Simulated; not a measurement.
PBE against PBE0 for F5Si2 (SMILES F[Si](F)[Si](F)(F)F), multiplicity 2. Each level is taken at its own relaxed geometries (where no basis is named, def2-TZVP; DFT functionals carry a dispersion term only where D3 is named).

The structure compared is the lowest at PBE0 among those that both levels reach and that pass the checks made (modes over 15 cm⁻¹, clear bonding, no singlet with degenerate open orbitals and, where defined, T1 under 0.022 for singlets or 0.03 for open shells and <S²> within 0.1 of the pure value). Its geometry at PBE0:

```xyz
7

F      1.8709    -1.5203    -0.0183
Si     1.3948    -0.0613    -0.4428
F      2.1478     0.9688     0.5099
Si    -0.9328     0.1142    -0.0488
F     -1.3991    -0.1485     1.4343
F     -1.4030     1.5640    -0.4537
F     -1.6788    -0.9167    -0.9805
```
Charge 0, spin multiplicity 2.

| quantity | PBE | PBE0 | PBE − PBE0 |
|---|---|---|---|
| mean F–Si bond (Å) | 1.604 | 1.583 | +0.021 |
| mean Si–Si bond (Å) | 2.387 | 2.367 | +0.020 |
| highest mode (cm⁻¹) | 929 | 979 | -50 |
| harmonic zero-point energy (kcal/mol) | 9.43 | 9.98 | -0.55 |

The ab initio and DFT runs are unrestricted. Only some starts were tried; other isomers or loose complexes may lie lower. Modes are matched by rank, not by symmetry. 

PBE0 is itself an approximate functional, so these are differences between two approximations. Differences are taken before rounding.
Like structures have the same bonds, angles within 12° and torsions within 30°; open shells and d-metal species must also agree within 0.045 Å and 12 % in the top mode, and such a diatomic may not be both longer by over 0.015 Å and stiffer by over 3 % at one level, to screen out the grossest mismatches of electronic state.
Bonds are judged by distance (1.2 times the sum of covalent radii, 1.32 for bridging hydrogen, 1.5 where pieces are held stiffly; atoms across a flat four-ring of two O, N, S or halogen bridges, and doubly bridged s-block atoms, are not joined).
